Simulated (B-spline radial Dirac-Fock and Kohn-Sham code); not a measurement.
## The Hf-like isoelectronic sequence (72 electrons), Z = 87 to 95

The computed values come from a radial atomic solver: relaxed Dirac-Fock hole states (ΔSCF) with Breit and QED corrections and a finite nucleus. Binding energies in eV, tabulated ground configurations ([Xe] 4f14 5d4 throughout). Correlation energy is missing from these numbers.

| ion | 2s | 4p3/2 | 4f7/2 | 5s | outermost level | NIST ionisation energy |
| --- | --- | --- | --- | --- | --- | --- |
| Fr¹⁵⁺ | 18944.6 | 1134.0 | 543.5 | 510.2 | 320.0 (5d) | 324 ± 3 |
| Ra¹⁶⁺ | 19567.5 | 1200.7 | 594.4 | 551.8 | 351.8 (5d) | 356 ± 3 |
| Ac¹⁷⁺ | 20206.5 | 1269.2 | 647.0 | 595.0 | 384.8 (5d) | 390 ± 3 |
| Th¹⁸⁺ | 20860.5 | 1339.8 | 701.5 | 639.6 | 418.9 (5d) | 424 ± 3 |
| Pa¹⁹⁺ | ? | ? | ? | ? | ? | ? |
| U²⁰⁺ | 22219.1 | 1486.7 | 815.6 | 733.4 | 490.8 (5d) | 497 ± 4 |
| Np²¹⁺ | 22925.4 | 1563.0 | 875.3 | 782.6 | 528.6 (5d) | 535 ± 4 |
| Pu²²⁺ | 23647.1 | 1641.3 | 936.7 | 833.4 | 567.5 (5d) | 575 ± 4 |
| Am²³⁺ | 24388.3 | 1721.5 | 999.8 | 885.7 | 607.5 (5d) | 616 ± 4 |

Question: Fill in the row of Pa¹⁹⁺.

Answer: 2s 21532.3, 4p3/2 1412.3, 4f7/2 757.7, 5s 685.7, outermost 454.3 (5d), NIST 460 ± 4 eV.

NIST's values are for the lowest levels; a dash marks a value that is missing or belongs to another shell. Their kind here: theoretical. Where a p, d or f shell is open in either ion the computed value averages over both j values and all terms, while the table refers to the lowest levels; that difference holds spin-orbit splitting (largest in heavy or highly charged ions), term energies where several electrons share open shells, and correlation, and it can reach 10 % or more.
